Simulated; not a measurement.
**A basis-limit estimate, worked out**

The pair of SiH4 (SMILES [SiH4], atoms 1–5) and CS2 (SMILES S=C=S, atoms 6–8), both closed shells, in one local arrangement (a lower one may exist), relaxed at PBE0-D4/def2-TZVP:

```tsv
atom	x (Å)	y (Å)	z (Å)
Si1	-0.0127	-0.1462	-1.4247
H2	-1.1453	0.5177	-0.7318
H3	1.0505	0.8498	-1.7108
H4	-0.4928	-0.7318	-2.7029
H5	0.5328	-1.2253	-0.5635
S6	-1.0711	-0.7811	2.7602
C7	0.0228	0.2459	2.3821
S8	1.1159	1.2709	1.9914
```

Both fragments are computed in the basis of the whole pair.

Basis: def2-TZVPPD and def2-QZVPPD; cores frozen in the correlated methods.

Energies in eV:

| quantity | pair | first fragment | second fragment |
| --- | --- | --- | --- |
| Hartree–Fock, triple zeta (X = 3) | -30591.47647 | -7925.54844 | -22665.97639 |
| Hartree–Fock, quadruple zeta (X = 4) | -30592.34437 | -7925.80107 | -22666.59108 |
| MP2 correlation, X = 3 | -17.56123 | -3.92400 | -13.51701 |
| MP2 correlation, X = 4 | -18.80697 | -4.17194 | -14.50600 |
| CCSD(T) correlation, X = 3 | -19.75740 | -4.84141 | -14.81273 |

(1) Work out the interaction energy at the basis limit: extrapolate Hartree–Fock as E(X) = E∞ + A exp(−7.88 √X) and the MP2 correlation as E(X) = E∞ + B X^−2.97 (the exponents that Neese and Valeev fitted for def2-TZVPP and QZVPP, reused here for the diffuse sets), then add CCSD(T) − MP2 in triple zeta.

T1 diagnostic: at most 0.021.

Answers

(1) Each step is linear, so take the differences first (pair − first fragment − second fragment): Hartree–Fock 0.04836 (X = 3) and 0.04778 (X = 4); MP2 correlation -0.12022 and -0.12903; CCSD(T) correlation -0.10326.
Two points give E∞ = E(4) + w [E(4) − E(3)], with w = 1/(exp(7.88 (2 − √3)) − 1) = 0.1377 for Hartree–Fock and w = 1/((4/3)^2.97 − 1) = 0.7407 for the correlation.
Hartree–Fock: 0.04778 + 0.1377 × (-0.00058) = 0.0477 eV.
MP2 correlation: -0.12903 + 0.7407 × (-0.00881) = -0.1356 eV.
CCSD(T) − MP2: -0.10326 − (-0.12022) = 0.0170 eV.
Sum: 0.0477 + (-0.1356) + 0.0170 = -0.0709 eV, or -1.63 kcal/mol. Plain CCSD(T) in triple zeta gives -0.0549 eV, so the larger basis shifts the result by -0.0160 eV.

For scale, one of the runs: CCSD(T)/def2-TZVPPD, 255 basis functions, launched by `dft run in.yaml --threads 4 --pin off --events-out ev --progress --plain --max-ram 9574MiB`. Hardware: 4 CPU threads of an Arm Neoverse V1, shared host. Wall time 83 s; peak host memory 5.1 GiB.
